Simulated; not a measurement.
Species: Pb+. Configuration: [Hg] 6p1.

Calculated with a radial shooting solver on a logarithmic mesh with Libxc functionals: scalar-relativistic Kohn-Sham, PBEsol, spin-polarised, spherical densities, finite nucleus; open shells are filled with parallel spins first (spin-orbit coupling, left out, can overturn this in heavy ions); Fermi nuclear charge, rms radius 5.5012 fm.

Energy parts (eV):
total: -567908.26
kinetic: 641357.49
electron-nucleus: -1417034.11
Hartree: 218123.80
exchange-correlation: -10355.45

Orbitals (lengths in bohr, moments of r in powers of bohr; <r^-3> diverges for s and p1/2; r(max) is where P^2 peaks):
orbital  occ.  eigenvalue (eV)       <r^4>    r(max)      <r^2>  <r^-3>
1s up       1        -88051.57   3.540e-07  0.009850  0.0003576       -
1s down     1        -88051.55   3.540e-07  0.009850  0.0003576       -
2s up       1        -15757.22  0.00005109   0.05718   0.005425       -
2s down     1        -15757.22  0.00005109   0.05718   0.005425       -
2p up       3        -13525.04  0.00004236   0.04761   0.004619   29540
2p down     3        -13525.03  0.00004237   0.04761   0.004619   29540
3s up       1        -3788.330    0.001833    0.1612    0.03489       -
3s down     1        -3788.324    0.001833    0.1612    0.03489       -
3p up       3        -3147.912    0.002044    0.1613    0.03613    6852
3p down     3        -3147.905    0.002044    0.1613    0.03613    6852
3d up       5        -2492.696    0.001569    0.1314    0.02993   832.5
3d down     5        -2492.690    0.001569    0.1314    0.02993   832.5
4s up       1        -863.2195     0.04004    0.3624     0.1667       -
4s down     1        -863.2096     0.04004    0.3624     0.1667       -
4p up       3        -653.2139     0.05379    0.3824     0.1911    1686
4p down     3        -653.2030     0.05379    0.3824     0.1911    1686
4d up       5        -409.6465     0.07235    0.3884     0.2144   181.1
4d down     5        -409.6341     0.07234    0.3884     0.2144   181.1
5s up       1        -151.7829      0.9587    0.7887     0.8161       -
5s down     1        -151.7571      0.9583    0.7887     0.8161       -
4f up       7        -140.6670      0.1191    0.3496     0.2467   36.71
4f down     7        -140.6527      0.1191    0.3496     0.2467   36.71
5p up       3         -93.5390       1.730    0.8815      1.077   313.9
5p down     3         -93.5123       1.725    0.8816      1.076   314.0
5d up       5         -28.9051       6.814     1.072      1.981   21.18
5d down     5         -28.7766       6.594     1.072      1.957   21.35
6s up       1         -19.5911       49.58     1.952      5.706       -
6s down     1         -18.9208       48.30     1.936      5.620       -
6p up       1         -10.2430       162.9     2.521      10.12   25.82
6p down     0          -9.4031       166.4     2.499      10.18   26.26

The highest occupied level is 6p up at -10.243 eV. Summed over all electrons, <r^2> = 56.93 bohr^2, which gives a Langevin (diamagnetic) susceptibility term of -45.1 x 10^-6 cm^3/mol. The electron density at the nucleus is 2.951e+06 e/bohr^3 (large components only). For comparison, the ionisation energy in NIST's Atomic Spectra Database is 15.032 eV (measured). In exact Kohn-Sham theory the highest level is minus the ionisation energy, but local and semilocal functionals leave it too shallow, through self-interaction and a potential that decays too fast; potentials with the right tail come closer. Spin moment in Bohr magnetons: 1.

Cost: the run behind this took 0.39 s of wall time on one thread (processor not recorded).
